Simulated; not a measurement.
The numbers below are computed, except where a source is named.
All-electron atom: I13+ in [Ar] 3d10 4s2 4p(1/2: 2, 3/2: 3) 4d(3/2: 4, 5/2: 1) (not the ground configuration). Level of theory: Dirac Kohn-Sham, PBE, spin-unpolarised, spherical densities, finite nucleus; Fermi nuclear charge, rms radius 4.75 fm (a radial shooting solver on a logarithmic mesh with Libxc functionals).

Normalised radial functions P(r) = r R(r) (large component), r in bohr:

```
   r/bohr * 3d5/2, o 4s1/2 (the largest magnitude, 1.88, reaches the edge; | marks zero, & curves that meet)
 0.001384                             *o
 0.001773                             * o
  0.00229                             * o
 0.002935                             * o
 0.003791                             *  o
 0.004858                             *  o
 0.006225                             *   o
 0.008042                             *   o
  0.01031                             *    o
  0.01331                             *    o
  0.01706                             *   o
  0.02186                             *   o
  0.02824                             |*o
  0.03618                            o| *
  0.04674                         o   |  *
   0.0599                      o      |    *
  0.07676                     o       |        *
  0.09915                       o     |            *
   0.1271                           o |                  *
   0.1641                             |     o                 *
   0.2103                             |          o               *
   0.2695                             |          o               *
   0.3482                             |  o                  *
   0.4461                    o        |              *
   0.5763          o                  |       *
   0.7385         o                   |  *
   0.9464                o            |*
    1.222                       o     *
    1.567                           o *
    2.024                             &
    2.593                             &
```

3d5/2: eigenvalue -876.47 eV, 0 radial nodes, <r> = 0.288 bohr, 90 % of the charge inside 0.452 bohr. 4s1/2: eigenvalue -432.69 eV, 3 radial nodes at r = 0.0339, 0.135, 0.369 bohr, <r> = 0.706 bohr, 90 % of the charge inside 1.01 bohr.

The run behind this needed 0.14 s of wall time on one thread (processor not recorded).
